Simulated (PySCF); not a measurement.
Isomers of C3H13OPSi2 side by side.

PySCF, PBE0/def2-SVPD, density fitting, gas phase; each molecule at its own PBE0-D3(BJ)/def2-SVP geometry, one conformer. Singlet excitations by full TDDFT with frozen cores, triplets by Tamm–Dancoff TDDFT and ionisation energies by ΔSCF, from the lowest of the holes tried. 

Torsions of the conformers computed, which needn't be the lowest (atom-mapped SMILES):
- `[CH3:1][CH:2]([CH3:3])[O:4][Si@@H:5]([SiH3:6])[PH2:7]`: C1–C2–O4–Si5 70°, C2–O4–Si5–Si6 38°, H–P7–Si5–O4 -83°, H–P7–Si5–O4 -177°
- `[CH3:1][CH:2]([CH3:3])[Si@@H:4]([PH2:5])[O:6][SiH3:7]`: C1–C2–Si4–P5 -66°, C2–Si4–O6–Si7 -82°, H–P5–Si4–C2 76°, H–P5–Si4–C2 169°
- `[CH3:1][O:2][Si@@:3]([CH3:4])([PH2:5])[SiH2:6][CH3:7]`: C1–O2–Si3–C4 70°, O2–Si3–Si6–C7 -172°, H–P5–Si3–O2 174°, H–P5–Si3–O2 80°
- `[CH3:1][CH2:2][CH2:3][Si@H:4]([PH2:5])[O:6][SiH3:7]`: C1–C2–C3–Si4 -179°, C2–C3–Si4–P5 -58°, C3–Si4–O6–Si7 102°, H–P5–Si4–C3 -167°, H–P5–Si4–C3 -72°
- `[CH3:1][CH2:2][O:3][Si@@:4]([CH3:5])([SiH3:6])[PH2:7]`: C1–C2–O3–Si4 172°, C2–O3–Si4–C5 58°, H–P7–Si4–O3 -84°, H–P7–Si4–O3 -178°
- `[CH3:1][CH2:2][Si@@:3]([SiH3:4])([PH2:5])[O:6][CH3:7]`: C1–C2–Si3–Si4 -60°, C2–Si3–O6–C7 72°, H–P5–Si3–C2 -76°, H–P5–Si3–C2 -170°

Reference: `CC(C)O[Si@@H]([SiH3])P`, with HOMO energy -7.22 eV, LUMO energy -0.24 eV, lowest singlet excitation 5.91 eV, lowest triplet excitation 5.04 eV, mean polarisability 129.1 au, dipole moment 1.50 D and vertical ionisation energy 8.95 eV.

Changes against it:

| molecule | Δ electronic energy (kcal/mol) | Δ HOMO energy (eV) | Δ LUMO energy (eV) | Δ lowest singlet excitation (eV) | Δ lowest triplet excitation (eV) | Δ mean polarisability (au) | Δ dipole moment (D) | Δ vertical ionisation energy (eV) |
| --- | --- | --- | --- | --- | --- | --- | --- | --- |
| CCC[Si@H](P)O[SiH3] | -31.3 | -0.12 | +0.25 | +0.33 | +0.53 | -8.0 | -0.67 | +0.21 |
| CCO[Si@@](C)([SiH3])P | -7.6 | +0.22 | +0.24 | 0.00 | +0.02 | -0.5 | -0.26 | -0.25 |
| CC[Si@@]([SiH3])(P)OC | -1.2 | +0.17 | +0.11 | -0.11 | -0.04 | -1.8 | +0.17 | -0.23 |

Rows whose labels were lost:

```tsv
row	Δ electronic energy (kcal/mol)	Δ HOMO energy (eV)	Δ LUMO energy (eV)	Δ lowest singlet excitation (eV)	Δ lowest triplet excitation (eV)	Δ mean polarisability (au)	Δ dipole moment (D)	Δ vertical ionisation energy (eV)
P	-30.3	-0.07	+0.26	+0.26	+0.51	-9.2	-0.49	+0.10
Q	-10.9	+0.31	+0.15	-0.14	-0.09	-2.2	+0.44	-0.39
```

Which row belongs to which of `CC(C)[Si@@H](P)O[SiH3]` and `CO[Si@@](C)(P)[SiH2]C`?

P = `CC(C)[Si@@H](P)O[SiH3]` and Q = `CO[Si@@](C)(P)[SiH2]C`. P and Q are told apart most clearly by the electronic energy (-30.3 against -10.9 kcal/mol); P comes close to the labelled row of `CCC[Si@H](P)O[SiH3]` in every column.

Timing: 6 timed runs behind this (TDDFT PBE0/def2-SVPD; inputs of 20 atoms) took 3.1 to 8.5 min of wall time each (median 7.9 min), on one thread of various AMD EPYC, Arm Neoverse and Intel Xeon processors. The hosts were shared, so the times are rough.
